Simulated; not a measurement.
Reactions of H₃NSSn (`[NH2][Sn][SH]`).

Gas-phase electronic energies from the program, PBE0-D4/def2-TZVP geometries. CCSD(T)/CBS is the MP2 limit (def2-TZVPP, def2-QZVPP) plus CCSD(T) − MP2 in def2-TZVPP, frozen cores. This one scheme is used for every species. def2 core potentials past Kr. For Br, Ga, In, Sn outer-core shells are correlated without core-valence functions, which leaves a few kJ/mol of doubt a bond. Scalar relativity is left out up to krypton. Each species was taken in one conformer, which may not be the lowest.

(1) Order these by ΔE at CCSD(T)/CBS, lowest first. (Estimate.)
A. `[NH2][Sn][SH]` + `[OH][In]([OH])[Br]` → `[NH2][Sn][OH]` + `[OH][In]([SH])[Br]`
B. `[NH2][Sn][SH]` + `C[S][Sn][S]C` → `C[S][Sn][SH]` + `C[S][Sn][NH2]`
C. `[NH2][Sn][SH]` + `FB(F)F` → `[NH2][Sn][F]` + `FB(F)S`
D. `[NH2][Sn][SH]` + `[NH2][Ga]([Cl])[Cl]` → `[NH2][Sn][NH2]` + `[SH][Ga]([Cl])[Cl]`
E. `[NH2][Sn][SH]` + `O[SiH3]` → `[NH2][Sn][O][SiH3]` + H₂S
F. `[NH2][Sn][SH]` + HCl → `[SH][Sn][Cl]` + NH₃
G. `[NH2][Sn][SH]` + H₂S → `[SH][Sn][SH]` + NH₃
H. `[NH2][Sn][SH]` + H–F → `[NH2][Sn][F]` + H₂S

Largest T1 diagnostic: 0.017, for `[NH2][Sn][F]`.

## Answers

(1) F (-22.1 kcal/mol), G (-14.6 kcal/mol), A (-6.9 kcal/mol), B (-3.4 kcal/mol), H (-1.2 kcal/mol), E (+2.7 kcal/mol), D (+6.1 kcal/mol), C (+17.1 kcal/mol).

Wall times of runs on species here: PBE0-D4/def2-TZVP vibrational analysis (17 runs), 1.2 s to 2.8 min each. They ran on 2 to 4 threads of various AMD EPYC, Arm Neoverse and Intel Xeon processors (where recorded), plus one NVIDIA H100 GPU for one of the runs. Some shared hosts and GPUs; development build.
